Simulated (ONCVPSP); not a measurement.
# Pseudopotential generation for europium: ONCV, Wu-Cohen, scalar-relativistic.

Eu (Z = 63), optimised norm-conserving Vanderbilt (ONCV), made with ONCVPSP 4.0.1 (Wu-Cohen, scalar-relativistic). Core [Kr] 4d10, reference 4f7 5s2 5p6 6s2. Waves: 5s+6s: rc 2.30 bohr, ncon 4, nbas 9, qcut 5 1/bohr, 2 projectors; 5p: rc 2.00 bohr, ncon 4, nbas 8, qcut 6.9 1/bohr, 2 projectors, debl 0.5 Ha; d scattering state at 0.31 Ha: rc 1.80 bohr, ncon 4, nbas 8, qcut 6.4 1/bohr, 1 projector; 4f: rc 1.00 bohr, ncon 3, nbas 8, qcut 14.1 1/bohr, 2 projectors, debl 2.2 Ha. Local part: polynomial inside 0.80 bohr (lpopt 4, dvloc0 0 Ha). Core correction: Teter function, fcfact 2.5, rcfact 1.55.

Is a potential produced?

No. ONCVPSP 4.0.1 stopped with "sratom123: lschfb convergence ERROR n,l,iter= 4 3 4": the all-electron bound-state solver failed for one shell.

Cost: the ONCVPSP run behind this lasted 0.07 s of wall time on one thread (processor not recorded).
